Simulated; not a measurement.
Reactions of `CO[C](=N)[GeH3]`.

Gas-phase electronic energies from the program, PBE0-D4/def2-TZVP geometries. CCSD(T)/CBS adds triple-zeta CCSD(T) − MP2 to the extrapolated MP2 energy (def2 sets, frozen cores). This one scheme is used for every species. Functionals use def2-TZVPP. B3LYP here is the variant with VWN-RPA as its local correlation; programs differ in this. Triplets are unrestricted, without spin–orbit coupling. For Ge outer-core shells are correlated without core-valence functions, which leaves a few kJ/mol of doubt a bond. Scalar relativity is left out up to krypton. Each species was taken in one conformer, which may not be the lowest.

| reaction | PBE0-D4 (kJ/mol) | B2PLYP (kJ/mol) | B3LYP-D4 (kJ/mol) | ωB97M-V (kJ/mol) | CCSD(T)/CBS(def2) (kJ/mol) |
| --- | --- | --- | --- | --- | --- |
| `CO[C](=N)[GeH3]` → `C=N[CH](O)[GeH3]` | 53 | 54 | 53 | 53 | 47 |
| `CO[C](=N)[GeH3]` → `C[N]1[CH2][GeH]1[OH]` | 7 | 12 | 22 | 12 | -3 |
| `CO[C](=N)[GeH3]` + NH₃ → `N=[C](N)[GeH3]` + CH₃OH | 17 | 21 | 20 | 22 | 23 |
| `CO[C](=N)[GeH3]` + H₂O → `COC(=N)O` + GeH₄ | -4 | 2 | 2 | -2 | 15 |
| `CO[C](=N)[GeH3]` → `[CH2]` (triplet) + `N=[C](O)[GeH3]` | 389 | 386 | 390 | 395 | 393 |
| `CO[C](=N)[GeH3]` + `C=C=CC` → `C=C=C[CH2][GeH3]` + `COC=N` | -4 | -3 | -2 | -3 | -5 |
| `CO[C](=N)[GeH3]` + `[CH3][AlH][SH]` → `[CH3][AlH][S][GeH3]` + `COC=N` | -72 | -67 | -68 | -68 | -68 |
| `CO[C](=N)[GeH3]` + `O[SiH](O)O` → `O[SiH](O)[O][GeH3]` + `COC=N` | -51 | -59 | -58 | -56 | -54 |
| `CO[C](=N)[GeH3]` + `CNC` → `C[N](C)[GeH3]` + `COC=N` | -14 | -17 | -16 | -16 | -18 |
| `CO[C](=N)[GeH3]` + H₂O → `N=[C](O)[GeH3]` + CH₃OH | 12 | 12 | 13 | 12 | 18 |

Largest T1 diagnostic: 0.014, for `N=[C](O)[GeH3]`.

Wall times of runs on species here (3 to 13 atoms): PBE0-D4/def2-TZVPP single point (20 runs), 0.2 to 6.5 s each on 2 to 4 threads, plus one NVIDIA H100 GPU for one of the runs; PBE0-D4/def2-TZVP vibrational analysis (15 runs), 0.8 s to 3.4 min each on 2 to 4 threads. They ran on various AMD EPYC, Arm Neoverse and Intel Xeon processors (where recorded). Some hosts and some GPUs were shared, so the times are rough. The program was a development build.
